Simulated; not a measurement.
Sum of <r^2> over all electrons (bohr^2) across the periodic table, neutral atoms in their NIST ground configurations, period by period with the f blocks last; some elements are not shown. All-electron calculation, Dirac Kohn-Sham, PBE, spin-unpolarised, spherical densities, finite nucleus; open shells are shared between the two j in proportion to 2j + 1; Fermi nuclear charge, rms radius of each element as measured or else 0.836 A^(1/3) + 0.57 fm. Program: a radial shooting solver on a logarithmic mesh with Libxc functionals.

He 2.51
Li 19.1  Be 16.8  B 16.4  C 14.7  N 13.1  O 11.8  F 10.7  Ne 9.83
Mg 28.2  Al 33.2  Si 32.7  P 31.2  S 29.4  Cl 27.7  Ar 26.2
K 48.7  Ca 52.8  Sc 50.0  Ti 47.2  V 44.7  Cr 39.7  Mn 40.5  Fe 38.7  Co 37.1  Ni 35.6  Cu 31.6  Zn 33.0  Ga 40.3  Ge 41.7  As 41.6  Se 41.0  Br 40.2  Kr 39.2
Rb 63.4  Sr 69.6  Zr 66.0  Nb 60.2  Mo 57.6  Tc 59.1  Ru 53.4  Rh 51.6  Pd 45.2  Ag 48.4  Cd 50.6  In 59.2  Sn 61.6  Sb 62.3  Te 62.2  I 61.7  Xe 61.0
Cs 88.5  Ba 96.8  Lu 74.4  Hf 73.1  Ta 71.5  W 69.9  Re 68.3  Os 66.8  Ir 65.4  Pt 61.6  Au 60.2  Hg 61.4  Tl 71.3  Pb 74.6  Bi 76.1  Po 76.6  At 76.7  Rn 76.5
Fr 101  Ra 110  Lr 104  Rf 89.2  Db 87.9  Sg 86.6  Bh 85.2  Hs 83.8
La 95.5  Ce 93.3  Pr 90.3  Nd 88.3  Pm 86.3  Sm 84.5  Eu 82.8  Gd 82.8  Tb 79.6  Dy 78.0  Ho 76.6  Er 75.2  Tm 73.8  Yb 72.5
Ac 112  Th 111  Pa 107  U 105  Np 103  Pu 98.5  Am 96.5  Cm 98.3  Bk 92.9  Cf 91.2  Es 89.6  Fm 88.1  Md 86.6  No 85.1

Cost: 105 timed runs behind this needed 0.04 to 5.2 s of wall time each (median 0.21 s), on one thread (processor not recorded).
